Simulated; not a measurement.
`BB(C)Cl` + HCl → `CB(Cl)Cl` + BH₃ at 700 K and 1 bar (cleavage of the B–B bond).

Calculated with an electronic-structure code (gas phase, PBE0-D4/def2-TZVP geometries, no zero-point term in ΔE). CCSD(T)/CBS is the MP2 limit (def2-TZVPP, def2-QZVPP) plus CCSD(T) − MP2 in def2-TZVPP, frozen cores. This one scheme is used for every species.

| species | CCSD(T)/CBS energy (Eh) | H − E (kJ/mol) | S (J/(mol·K)) |
| --- | --- | --- | --- |
| `BB(C)Cl` | -550.43734 | 227.6 | 423.7 |
| HCl | -460.38127 | 38.4 | 211.8 |
| `CB(Cl)Cl` | -984.30310 | 168.0 | 399.9 |
| BH₃ | -26.55200 | 96.5 | 225.0 |

H − E and S are ideal-gas, rigid-rotor, harmonic terms from PBE0-D4/def2-TZVP, for one conformer and one mirror image of each species. 1 Eh = 2625.50 kJ/mol, R = 8.31446 J/(mol·K).

Problem. By hand: ΔE, ΔH, ΔS and ΔG.

Solution. ΔE = (-984.30310) + (-26.55200) − (-550.43734) − (-460.38127) = -0.03649 Eh = -95.8 kJ/mol. Δ(H − E) = 168.0 + 96.5 − 227.6 − 38.4 = -1.5, so ΔH = -97.3 kJ/mol. ΔS = 399.9 + 225.0 − 423.7 − 211.8 = -10.6 J/(mol·K). ΔG = -97.3 − 700 × (-10.6)/1000 = -89.9 kJ/mol.

Problem. By hand: the equilibrium constant, and the temperature at which ΔG would vanish if ΔH and ΔS stayed fixed.

Solution. log₁₀ K = −ΔG/(RT ln 10) = 6.7. ΔG = 0 at ΔH/ΔS = 9179 K, far beyond where these terms or the molecules hold.

The number of gas molecules stays the same, so ΔS is small and ΔH decides. A doubt of 5 kJ/mol in ΔE shifts log₁₀ K by 0.4 here. Other conformers and mirror images would add mixing entropy, several J/(mol·K) or more a flexible species. Modes under 60 cm⁻¹, often nearly free rotors, make the harmonic entropy too high. These are equilibria of isolated gas molecules and say nothing of rates. Largest T1 diagnostic: 0.011 (customary marks: 0.02 for closed shells, 0.045 for open ones).

Wall-clock times of runs on species here (2 to 9 atoms): PBE0-D4/def2-TZVPP single point (4 runs), 0.2 to 3.3 s each; CCSD(T)/def2-TZVPP single point (4 runs), 0.25 to 74 s each; MP2/def2-QZVPP single point (2 runs), 11 to 22 s each; PBE0-D4/def2-TZVP vibrational analysis (4 runs), 1.5 s to 2.2 min each. They ran on 2 to 4 threads of Arm Neoverse V1 (where recorded). Some hosts were shared, and the program was a development build.
